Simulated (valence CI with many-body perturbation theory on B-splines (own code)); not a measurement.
## Lr⁸⁹⁺: electric-dipole lines

Level of theory: relativistic CI+MBPT: four valence electrons over a frozen Dirac-Fock core [Ne], radial functions for each j: 11 s, 11 p, 10 d, 8 f, 5 g, 2 h, with the one-electron correlation potential Σ1, the two-electron term Σ2, the three-electron term Σ3, Breit, model QED; selected CI, second order for the rest, scaled by the run's own slope (own B-spline code, finite nucleus).

No measured spectrum was set against this ion. As an estimate, large intervals hold to a few tenths of a per cent, small ones and those within an open d or f shell to about a per cent. Among the levels kept, up to 660 cm⁻¹ of a level comes from second order outside the variational space, and about a tenth of that is noise between levels of different J, which matters for small intervals.

Lines 151 to 200 of 516 in falling wavelength, among levels below 55839 × 10³ cm⁻¹, chosen from the strongest by gf and those to the six lowest levels. Wavelengths and rates use the calculated energies. Electric multipoles are in the length gauge, E1 and E2 with the static RPA response of the core. Weak lines are less certain than strong ones. Lines between different terms over intervals too small for the method are left out, as are lines whose strength nearly cancels. Where a level lies close to another of its J and parity, the split of strength between their lines is uncertain. The highest levels of a list are the least certain.

Levels are named by their leading jj configuration (3d3/2^4 stands for four electrons in 3d with j = 3/2), which in mixed levels can hold well under half, so a name can repeat and another be missing. Letters in brackets count levels of one name in rising energy.

```tsv
λ vac (Å)	Upper	Lower	A (s⁻¹)	S (a.u.)
16.46	(3s 3p1/2 3d5/2^2) J=2 [b]	(3s 3p1/2 3p3/2 3d5/2) J=2 [b]	1.15e+12	1.26e-02
16.41	(3p1/2^2 3d5/2^2) J=0	(3p1/2^2 3p3/2 3d5/2) J=1	2.71e+12	5.90e-03
16.39	(3s^2 3d5/2^2) J=2	(3s^2 3p3/2 3d5/2) J=2	2.58e+12	2.80e-02
16.39	(3s 3p1/2 3d5/2^2) J=2 [a]	(3s 3p1/2 3p3/2 3d5/2) J=2 [a]	2.29e+12	2.49e-02
16.38	(3s^2 3d5/2^2) J=4	(3s^2 3p3/2 3d5/2) J=4	1.03e+12	2.00e-02
16.37	(3s 3p1/2 3d5/2^2) J=5	(3s 3p1/2 3p3/2 3d5/2) J=5	9.17e+11	2.18e-02
16.35	(3s 3p3/2^2 3d5/2) J=3 [c]	(3s 3p3/2^3) J=2	2.55e+12	3.85e-02
16.31	(3p1/2^2 3d5/2^2) J=4	(3s 3p1/2 3d3/2 3d5/2) J=4 [a]	4.43e+11	8.53e-03
16.30	(3p1/2^2 3d3/2 3d5/2) J=3	(3s 3p1/2 3d3/2^2) J=2 [a]	4.46e+11	6.67e-03
16.28	(3s 3p1/2 3d3/2 3d5/2) J=4 [d]	(3s 3p1/2 3p3/2 3d3/2) J=3 [b]	7.68e+11	1.47e-02
16.28	(3s 3p3/2^2 3d5/2) J=2 [b]	(3s 3p3/2^3) J=2	5.46e+11	5.81e-03
16.26	(3s 3p1/2^2 3d5/2) J=2	(3s 3p1/2^2 3p3/2) J=2	2.47e+11	2.62e-03
16.25	(3s 3p1/2 3d5/2^2) J=1 [a]	(3s 3p1/2 3p3/2 3d5/2) J=1 [a]	1.01e+12	6.41e-03
16.20	(3s 3p1/2 3d5/2^2) J=4 [a]	(3s 3p1/2 3p3/2 3d5/2) J=4 [a]	9.94e+11	1.88e-02
16.13	(3s 3p1/2 3d3/2 3d5/2) J=3 [b]	(3s 3p1/2 3p3/2 3d3/2) J=3 [a]	3.24e+11	4.69e-03
7.963	(3s^2 3p3/2^2) J=2	(3s^2 3p1/2 3d3/2) J=2	6.63e+09	8.26e-06
7.935	(3s^2 3p3/2^2) J=2	(3s 3p1/2^2 3p3/2) J=1	5.70e+10	7.03e-05
7.781	(3s^2 3p3/2^2) J=0	(3s 3p1/2^2 3p3/2) J=1	5.16e+10	1.20e-05
7.775	(3s^2 3p3/2^2) J=2	(3s 3p1/2^2 3p3/2) J=2	1.91e+10	2.22e-05
5.928	(3s 3p3/2 3d3/2^2) J=3 [a]	(3s 3p1/2 3p3/2 3d3/2) J=2 [f]	3.53e+12	2.54e-03
5.892	(3s 3p3/2^2 3d5/2) J=4 [a]	(3s^2 3p3/2 3d5/2) J=3	8.11e+12	7.37e-03
5.868	(3p1/2 3p3/2 3d3/2^2) J=3	(3s 3p1/2 3d3/2^2) J=2 [b]	3.13e+12	2.19e-03
5.842	(3s 3p3/2^2 3d5/2) J=0	(3s^2 3p3/2 3d5/2) J=1	1.76e+13	1.73e-03
5.840	(3s 3p3/2^2 3d3/2) J=3 [a]	(3s^2 3p3/2 3d3/2) J=2	1.10e+13	7.55e-03
5.826	(3s 3p1/2 3p3/2 3d3/2) J=2 [a]	(3s^2 3p1/2 3d3/2) J=2	1.02e+12	4.97e-04
5.816	(3s 3p1/2 3p3/2^2) J=2 [a]	(3s^2 3p1/2 3p3/2) J=2	1.78e+11	8.66e-05
5.811	(3s 3p1/2 3p3/2 3d3/2) J=2 [a]	(3s 3p1/2^2 3p3/2) J=1	8.78e+11	4.25e-04
5.809	(3s 3p3/2 3d3/2^2) J=2 [a]	(3s 3p1/2 3p3/2 3d3/2) J=1 [d]	1.05e+13	5.06e-03
5.806	(3s 3p1/2 3p3/2 3d5/2) J=2 [a]	(3s^2 3p1/2 3d5/2) J=2	5.94e+12	2.87e-03
5.798	(3s 3p1/2 3p3/2 3d3/2) J=1 [a]	(3s^2 3p1/2 3d3/2) J=2	5.84e+11	1.69e-04
5.796	(3s 3p3/2^2 3d3/2) J=2 [b]	(3s^2 3p3/2 3d3/2) J=1	9.79e+12	4.70e-03
5.791	(3s 3p1/2 3p3/2 3d3/2) J=0	(3s 3p1/2^2 3p3/2) J=1	3.76e+11	3.60e-05
5.784	(3s 3p3/2^2 3d5/2) J=5	(3s^2 3p3/2 3d5/2) J=4	1.62e+13	1.70e-02
5.782	(3s 3p1/2 3p3/2^2) J=2 [a]	(3s^2 3p1/2 3p3/2) J=1	1.10e+13	5.26e-03
5.776	(3s 3p1/2 3p3/2 3d3/2) J=2 [d]	(3s^2 3p1/2 3d3/2) J=1	5.74e+12	2.73e-03
5.776	(3p1/2 3p3/2^2 3d3/2) J=1 [a]	(3s 3p1/2 3p3/2 3d3/2) J=1 [c]	7.49e+12	2.14e-03
5.774	(3s 3p1/2 3p3/2 3d3/2) J=3 [a]	(3s^2 3p1/2 3d3/2) J=2	6.72e+11	4.47e-04
5.769	(3s 3p3/2^2 3d5/2) J=4 [a]	(3s^2 3p3/2 3d5/2) J=4	1.13e+13	9.60e-03
5.763	(3s 3p3/2 3d3/2^2) J=3 [a]	(3s 3p1/2 3p3/2 3d3/2) J=2 [e]	2.07e+13	1.37e-02
5.763	(3p1/2 3p3/2^2 3d3/2) J=1 [a]	(3s 3p1/2 3p3/2 3d3/2) J=1 [b]	1.53e+13	4.34e-03
5.759	(3s 3p3/2^2 3d3/2) J=4	(3s^2 3p3/2 3d3/2) J=3	2.86e+13	2.43e-02
5.757	(3p1/2 3p3/2^2 3d3/2) J=3	(3s 3p1/2 3p3/2 3d3/2) J=2 [d]	3.64e+12	2.40e-03
5.756	(3p1/2 3p3/2^2 3d3/2) J=0	(3s 3p1/2 3p3/2 3d3/2) J=1 [c]	4.53e+13	4.27e-03
5.743	(3s 3p3/2^2 3d5/2) J=2 [a]	(3s^2 3p3/2 3d5/2) J=1	3.54e+12	1.66e-03
5.740	(3s 3p3/2^2 3d3/2) J=1 [a]	(3s 3p1/2 3p3/2^2) J=1 [b]	1.89e+13	5.30e-03
5.738	(3s 3p1/2 3p3/2 3d5/2) J=3 [b]	(3s^2 3p1/2 3d5/2) J=3	5.63e+12	3.67e-03
5.733	(3s 3p1/2 3p3/2^2) J=3	(3s^2 3p1/2 3p3/2) J=2	7.62e+12	4.96e-03
5.732	(3p1/2 3p3/2^2 3d3/2) J=3	(3s 3p1/2 3p3/2 3d3/2) J=3 [c]	3.74e+12	2.43e-03
5.730	(3p1/2 3p3/2^2 3d3/2) J=4	(3s 3p1/2 3p3/2 3d3/2) J=3 [c]	1.03e+13	8.63e-03
5.725	(3s 3p1/2 3p3/2 3d3/2) J=2 [a]	(3s 3p1/2^2 3p3/2) J=2	5.00e+10	2.32e-05
```

A run of the calculation behind this took 1.9 min of wall time on one thread of Arm Neoverse V2. The host was shared, so the time is rough.
